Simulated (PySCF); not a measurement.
## Es⁹⁰⁺ (einsteinium, charge +90) across methods

[He] 2s2 2p5, 2P determinant. All numbers are calculated (PySCF 2.14, scalar relativity by spin-free X2C-1e, in an even-tempered Gaussian basis (18 s from 82 bohr⁻², ratio 2.2; 13 p from 110 bohr⁻², ratio 2.2; 5 d from 400 bohr⁻², ratio 2.4; 5 f from 610 bohr⁻², ratio 2.4; 4 g from 910 bohr⁻², ratio 2.4)).

```tsv
method	E (hartree)	mean ε 2s β (eV)	mean ε 2p α (eV)	mean ε 2p β (eV)	Σ⟨r²⟩ (bohr²)	⟨S²⟩
BHandHLYP	-20390.14	-36497.4	-31692.2	-31647.4	0.01962	0.750
PBE	-20391.46	-36358.3	-31565.7	-31525.3	0.01963	0.750
UHF	-20386.94328	-36632.5	-31814.9	-31765.3	0.01961	0.750
PW91	-20392.39	-36360.6	-31568.3	-31528.1	0.01963	0.750
PBE0	-20390.41	-36427.3	-31628.4	-31585.7	0.01962	0.750
r2SCAN	-20390.70	-36390.6	-31596.1	-31553.5	0.01962	0.750
LDA	-20373.06	-36330.5	-31555.7	-31511.1	0.01964	0.750
```

Spin-orbit coupling, absent here, splits the open shell strongly.
